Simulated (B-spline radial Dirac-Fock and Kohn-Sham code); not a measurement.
## Energy-loss ionisation edge M2 of Fr

System: neutral francium in the configuration [Rn] 7s1. Model: the first Born approximation with generalised oscillator strengths from a Dirac-Hartree-Slater potential (longitudinal and transverse terms; continuum final states only, so no white lines or fine structure). Program: a radial atomic solver. The edge is taken at 4327.0 eV (tabulated value).

Input file task.json (cfg lists n, l and occupation; rrms is the nuclear radius in fm):

```json
{"items": [{
  "Z": 87,
  "q": 0,
  "cfg": [[1, 0, 2], [2, 0, 2], [2, 1, 6], [3, 0, 2], [3, 1, 6], [3, 2, 10], [4, 0, 2], [4, 1, 6], [4, 2, 10], [4, 3, 14], [5, 0, 2], [5, 1, 6], [5, 2, 10], [6, 0, 2], [6, 1, 6], [7, 0, 1]],
  "A": 223,
  "rrms": 5.6951,
  "do": "eels",
  "beams": [[60, 10], [60, 20], [60, 50], [60, 100], [80, 5], [80, 20], [100, 100], [120, 10], [120, 20], [120, 50], [200, 5], [200, 10], [300, 5], [300, 50]],
  "edges": {"M2": 4327.0}
}]}
```

Run with: `python xray2_run.py task.json out`

Generalised oscillator strength df/dE of the whole subshell in 10⁻³ per eV, against momentum transfer:

```
q (1/a₀)  1 eV above  20 eV above  250 eV above  300 eV above
  0.0400       0.348        0.217         0.212         0.210
  0.0695       0.348        0.217         0.212         0.210
   0.121       0.348        0.217         0.212         0.210
   0.210       0.348        0.217         0.212         0.210
   0.365       0.347        0.217         0.212         0.210
   0.634       0.346        0.218         0.213         0.210
    1.10       0.343        0.221         0.214         0.211
    1.91       0.333        0.231         0.218         0.215
    3.33       0.306        0.256         0.229         0.225
    5.78       0.237        0.312         0.255         0.251
    10.0       0.131        0.355         0.280         0.277
    17.5      0.0766        0.203         0.174         0.176
    30.3      0.0119       0.0234        0.0219        0.0223
```

As q goes to zero the values tend to the optical oscillator strength. At 300 eV above the edge the largest value on this grid is at q = 10.0 per a₀; a free electron at rest would take up the loss of 4627 eV at q = 18.4 per a₀, where the Bethe ridge forms once the loss is well above the edge energy.

Values without a named source are computed, but for edge energies of neutral atoms, which are taken from tables.
